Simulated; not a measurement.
Question: All-electron atom: Th IV in [Rn] 5f1. Calculated with a radial shooting solver on a logarithmic mesh with Libxc functionals: Dirac Kohn-Sham, Slater X-alpha with alpha = 0.669, spin-unpolarised, spherical densities, finite nucleus; open shells are shared between the two j in proportion to 2j + 1; Fermi nuclear charge, rms radius 5.7848 fm. Some entries of the table are withheld. Estimate them.

| orbital | occ. | eigenvalue (hartree) | <r^2> (bohr^2) |
|---|---|---|---|
| 1s1/2 | 2 | -4027.781 | 0.0002791 |
| 2s1/2 | 2 | -746.6940 | 0.004125 |
| 2p1/2 | 2 | (1) | (2) |
| 2p3/2 | 4 | (3) | (4) |
| 3s1/2 | 2 | -187.5266 | 0.02668 |
| 3p1/2 | 2 | -175.3975 | 0.02399 |
| 3p3/2 | 4 | -146.5405 | 0.03015 |
| 3d3/2 | 4 | -126.8383 | 0.02268 |
| 3d5/2 | 6 | -120.9100 | 0.02433 |
| 4s1/2 | 2 | -47.53444 | 0.1245 |
| 4p1/2 | 2 | -42.07921 | (5) |
| 4p3/2 | 4 | -34.63345 | (6) |
| 4d3/2 | 4 | -25.80578 | 0.1532 |
| 4d5/2 | 6 | -24.42788 | 0.1623 |
| 4f5/2 | 6 | -12.83517 | 0.1590 |
| 4f7/2 | 8 | -12.48391 | 0.1636 |
| 5s1/2 | 2 | -10.93634 | (7) |
| 5p1/2 | 2 | -8.85028 | 0.5968 |
| 5p3/2 | 4 | -7.13645 | 0.7351 |
| 5d3/2 | 4 | -4.07538 | 0.9566 |
| 5d5/2 | 6 | -3.82503 | 1.018 |
| 6s1/2 | 2 | -2.33530 | 2.671 |
| 6p1/2 | 2 | -1.73948 | (8) |
| 6p3/2 | 4 | -1.45391 | (9) |
| 5f5/2 | 0.428571 | -0.79408 | 3.049 |
| 5f7/2 | 0.571429 | -0.77106 | 3.201 |

Answer: 
(1) 2p1/2 eigenvalue (hartree): -720.4068
(2) 2p1/2 <r^2> (bohr^2): 0.002851
(3) 2p3/2 eigenvalue (hartree): -594.3854
(4) 2p3/2 <r^2> (bohr^2): 0.004018
(5) 4p1/2 <r^2> (bohr^2): 0.1244
(6) 4p3/2 <r^2> (bohr^2): 0.1528
(7) 5s1/2 <r^2> (bohr^2): 0.5455
(8) 6p1/2 <r^2> (bohr^2): 3.338
(9) 6p3/2 <r^2> (bohr^2): 4.214

Cost: the run behind this took 0.2 s of wall time on one thread (processor not recorded).
